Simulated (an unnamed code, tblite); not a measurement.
Removing an electron: AlEt2(OiPr) (C7H17AlO). Total charge 0; singlet. Geometry: PBE-D4/def2-SVP. The unnamed code, gas phase; energy differences of separate SCF runs; the oxidised species was run as a doublet alone.

```xyz
26

Al    0.0789   -0.9884    0.3720
C    -0.6084   -1.7906   -1.3030
C    -1.3702   -0.9343   -2.3244
H    -1.2294   -2.6614   -0.9869
H     0.2792   -2.2635   -1.7887
H    -1.6836   -1.5162   -3.2180
H    -2.2917   -0.4922   -1.8901
H    -0.7570   -0.0859   -2.6941
C     0.5540   -2.1216    1.9147
C     1.1304   -1.4050    3.1460
H     1.2629   -2.9016    1.5468
H    -0.3571   -2.7042    2.1913
H     1.3724   -2.1076    3.9730
H     2.0620   -0.8525    2.9009
H     0.4222   -0.6517    3.5511
O     0.3593    0.6904    0.6316
C     0.3052    1.9734    0.0548
C    -1.1419    2.3862   -0.2322
C     1.1885    2.0547   -1.1940
H     0.7183    2.6874    0.8086
H    -1.5881    1.7310   -1.0093
H    -1.1989    3.4339   -0.5921
H    -1.7545    2.3032    0.6878
H     2.2244    1.7409   -0.9552
H     0.7985    1.3885   -1.9928
H     1.2246    3.0872   -1.5979
```

The xTB rows come from tblite.

```csv
level,−HOMO (eV),vertical IE (eV),−LUMO (eV),HOMO–LUMO gap (eV)
GFN1-xTB,10.59,13.12,6.01,4.58
GFN2-xTB,9.58,12.24,5.69,3.89
PBE-D4/def2-TZVP,5.64,8.14,0.82,4.81
B97M-V/def2-TZVP,5.99,8.42,0.70,5.29
PBE0-D4/def2-TZVP,6.89,8.58,0.04,6.85
```

Relaxing the oxidised species (PBE-D4/def2-SVP) changes its energy by -0.31 eV at PBE-D4/def2-TZVP, so the adiabatic ionisation energy to this nearest minimum is 7.82 eV. At PBE0-D4/def2-TZVP it is 8.17 eV.   Raw xTB energy differences between charge states are shifted by several eV; the methods need an empirical correction for them.

Timing (inputs of 26 atoms), on AMD EPYC 7R13: B97M-V/def2-TZVP single point in the unnamed code (2 runs), 3.5 to 6 s each on one NVIDIA H100 GPU, with 2 threads. Each time covers all that its run computed. The hosts and some GPUs were shared with other jobs. The unnamed code was a development build.
